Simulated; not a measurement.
`B[SiH](F)[SiH2]N` + `C/N=C/S` → `N[SiH2][SiH](F)S` + `B/C=N/C`  (formal exchange of groups at the Si–B bond)

Program: an electronic-structure code. Geometries: PBE0-D4/def2-TZVP. ΔE: electronic, gas phase. CCSD(T)/CBS adds triple-zeta CCSD(T) − MP2 to the extrapolated MP2 energy (def2 sets, frozen cores). Double bonds are as drawn, so ΔE can hold a change between cis and trans. DFT in def2-TZVPP. One conformer a species, not always the lowest.

`B[SiH](F)[SiH2]N`:

Z-matrix (Å, degrees):
```
Si
F 1 1.612
Si 1 2.361 2 110.4
B 1 1.985 2 114.3 3 121.4
H 1 1.493 2 107.2 3 -115.5
N 3 1.720 1 110.7 2 66.4
H 3 1.498 1 105.5 2 -167.3
H 3 1.488 1 110.4 2 -52.0
H 4 1.195 1 124.4 2 -12.7
H 4 1.198 1 117.5 2 172.6
H 6 1.006 3 121.4 1 51.8
H 6 1.007 3 120.0 1 -160.9
```

`C/N=C/S`:

Z-matrix (Å, degrees):
```
C
N 1 1.438
H 1 1.100 2 113.6
H 1 1.093 2 109.3 3 121.7
H 1 1.093 2 109.3 3 -121.7
C 2 1.255 1 118.0 3 0.0
S 6 1.754 2 120.4 1 180.0
H 6 1.098 2 124.1 1 -0.0
H 7 1.341 6 95.5 2 -180.0
```

`N[SiH2][SiH](F)S`:

Z-matrix (Å, degrees):
```
Si
Si 1 2.344
N 1 1.732 2 105.2
H 1 1.486 2 109.4 3 -114.5
H 1 1.493 2 111.6 3 125.8
S 2 2.121 1 105.2 3 43.0
F 2 1.609 1 109.1 3 -77.0
H 2 1.483 1 117.7 3 162.1
H 3 1.008 1 118.5 2 -151.6
H 3 1.009 1 119.0 2 69.9
H 6 1.350 2 92.0 1 -27.2
```

`B/C=N/C`:

```xyz
10

B     1.810   -0.226   -1.001
C     0.661    0.054    0.006
N    -0.546   -0.170   -0.342
C    -1.591    0.097    0.604
H     2.949   -0.020   -0.696
H     1.538   -0.650   -2.082
H     0.863    0.445    1.019
H    -2.162   -0.823    0.764
H    -2.289    0.814    0.160
H    -1.233    0.481    1.569
```

```csv
level,ΔE (eV)
PBE-D4,-1.15
ωB97X-V,-1.26
```

**Question.** What does CCSD(T)/CBS give? (Estimate.)

**Answer.** Computed: -1.31 eV. The listed levels differ from it by 0.16, 0.05 eV.

Largest T1 diagnostic among the species: 0.013.

From PBE to PBE0 (25 % exact exchange), in def2-TZVPP and without D4, ΔE moves by −0.07 eV. The D4 term adds −0.04 eV with B3LYP and −0.02 eV with PBE0; it sums over pairs of atoms, weighted by their polarisabilities, and B3LYP, whose exchange is more repulsive, gets the larger term.

B3LYP here is the variant with VWN-RPA as its local correlation; programs differ in this.

CCSD(T)/CBS has its own doubt, a few kJ/mol and more with outer-core shells, so smaller differences from it don't rank the levels.

Wall-clock times of runs on species here (9 to 12 atoms): PBE-D4/def2-TZVPP single point (4 runs), 2.2 to 3.1 s each on 2 to 4 threads; PBE0-D4/def2-TZVPP single point (4 runs), 2 to 4.1 s each on 2 to 4 threads; wB97X-V/def2-TZVPP single point (4 runs), 6.5 to 10 s each on 2 to 4 threads; PBE0-D4/def2-TZVP relaxation (4 runs), 20 to 65 s each on 2 to 4 threads; PBE0-D4/def2-TZVP vibrational analysis (2 runs), 92 s to 2.2 min each on 2 threads; CCSD(T)/def2-TZVPP single point (4 runs), 54 s to 3.5 min each on 2 to 4 threads. They ran on Arm Neoverse V1 or Arm Neoverse V2. The hosts were shared, so the times are rough. The program was a development build.
